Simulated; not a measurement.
Reactions of `[Cl][SnH3]`.

Computed with an electronic-structure code on PBE0-D4/def2-TZVP structures; ΔE is electronic, products minus reactants. CCSD(T)/CBS adds triple-zeta CCSD(T) − MP2 to the extrapolated MP2 energy (def2 sets, frozen cores). This one scheme is used for every species, atoms too. Functionals use def2-TZVPP. No spin–orbit coupling; open shells (•) take unrestricted orbitals. Spin–orbit coupling would lower the free atoms: a little for Cl, F; strongly for Sn. def2 core potentials past Kr. For Mg, Sn outer-core shells are correlated without core-valence functions, so the limit isn't a true one: a few kJ/mol of doubt a bond, and 10 to 20 or more in all where bonds break to atoms. One conformer a species, not always the lowest.

```
                                                                          reaction  CCSD(T)/CBS(def2) (kcal/mol)
                                            `[Cl][SnH3]` + H• → `[Cl][SnH2]`• + H₂                         -29.7
                                        `[Cl][SnH3]` + `OCO` → `OC[O][SnH3]` + HCl                          19.6
                                                   `[Cl][SnH3]` → Cl• + 3 H• + Sn•                         279.4
                                           `[Cl][SnH3]` + F• → `[Cl][SnH2]`• + H–F                         -62.0
`[Cl][SnH3]` + `[SiH3][O][Mg][O][SiH3]` → `[SiH3][O][SnH2][Cl]` + `[MgH][O][SiH3]`                             ?
                             `[Cl][SnH3]` + `C[SiH2]N` → `C[SiH2][NH][SnH3]` + HCl                             ?
                                      `[Cl][SnH3]` + `CSC` → `CS[CH2][SnH3]` + HCl                          25.4
                            `[Cl][SnH3]` + `OC(F)(F)F` → `FC(F)(F)[O][SnH3]` + HCl                          11.4
```

(1) Fill in the missing values. (Best estimate.)

Largest T1 diagnostic: 0.015, for `[Cl][SnH2]`•.

Results:

(1) Computed: `[Cl][SnH3]` + `[SiH3][O][Mg][O][SiH3]` → `[SiH3][O][SnH2][Cl]` + `[MgH][O][SiH3]`: +26.7 kcal/mol; `[Cl][SnH3]` + `C[SiH2]N` → `C[SiH2][NH][SnH3]` + HCl: +19.5 kcal/mol.

Wall-clock times of runs on species here (2 to 13 atoms): PBE0-D4/def2-TZVPP single point (16 runs), 0.05 to 3.9 s each; PBE0-D4/def2-TZVP relaxation (16 runs), 0.15 to 71 s each; CCSD(T)/def2-TZVPP single point (16 runs), 0.1 s to 6.6 min each; PBE0-D4/def2-TZVP vibrational analysis (12 runs), 0.15 s to 2.8 min each. They ran on 2 to 4 threads of various AMD EPYC, Arm Neoverse and Intel Xeon processors (where recorded). Some hosts were shared, so the times are rough. The program was a development build.
